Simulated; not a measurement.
Values are calculated unless marked as measured or tabulated.
Correlation energies from several functionals, in hartree. Species: Ne [Ne]; Rn [Rn]. Level of theory: non-relativistic Kohn-Sham, PBE, spin-polarised, spherical densities, point nucleus (a radial shooting solver on a logarithmic mesh with Libxc functionals). Every spin shell is full or empty, so the densities are truly spherical. Functionals are evaluated on that one density, not self-consistently.

functional        Ne       Rn
PW92        -0.74030  -8.9914
VWN5        -0.74387  -9.0269
PBE         -0.34699  -5.3235
P86         -0.38520  -5.9824
PW91        -0.37838  -5.7063
AM05        -0.66533  -8.4811
OP (B88)    -0.37738  -4.5787
revTPSS     -0.36123  -5.3668
r2SCAN      -0.34622  -5.3655
B95         -0.38777  -6.6063
Tao-Mo      -0.31120  -5.2043

Timing: of two timed runs behind this, the shorter took 0.16 s of wall time and the longer 0.48 s, on one thread (processor not recorded).
